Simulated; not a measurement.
```yaml
crystal:
  periodic: [false, false, false]
  atoms:
    - {symbol: Zr, position_ang: [-0.215856, -1.101417, 1.689382]}
    - {symbol: Zr, position_ang: [1.017159, 1.980576, 0.209878]}
    - {symbol: Zr, position_ang: [-0.524935, -3.384993, -0.703130]}
    - {symbol: Zr, position_ang: [-1.160935, -0.262918, -1.642010]}
    - {symbol: O, position_ang: [-1.294459, -1.259544, 3.107403]}
    - {symbol: O, position_ang: [-2.811030, 0.083987, -2.238837]}
    - {symbol: O, position_ang: [2.632005, 3.117491, 0.036912]}
    - {symbol: O, position_ang: [0.437107, -2.899691, 0.842850]}
    - {symbol: O, position_ang: [0.858137, 0.619066, 1.612848]}
    - {symbol: O, position_ang: [0.012800, 1.368440, -1.359836]}
    - {symbol: O, position_ang: [1.452465, 3.891153, 0.567689]}
    - {symbol: O, position_ang: [-0.402448, -2.152160, -2.123150]}
basis:
  gaussian: {orbitals: def2-TZVPD, initial_orbitals: start.molden}
total_charge: -1
magnetization: {spin_polarized: true, initial_magnetization: 1}
hamiltonian: {xc: pbe0, dispersion: d4}
scf: {omitted_lower_state_checks: [starts]}
output: {orbitals: {seedname: orbitals}}
```

The file start.molden holds the orbitals of an earlier run on this structure, at another level or in another basis.

```sh
$ dft run in.yaml --threads 4 --pin off --events-out ev --progress --plain --max-ram 6963MiB
```

Problem. Does this run fit into the memory that it is given?

Solution. No. It has 480 basis functions, and the program plans for 8 GiB where 7 GiB are given.

The PBE0-D4/def2-TZVPD single point behind this (12 atoms in its input) lasted 27 s of wall time on 4 threads of Intel Xeon at 2.5 GHz. The host was shared, so the time is rough. The program was a development build.
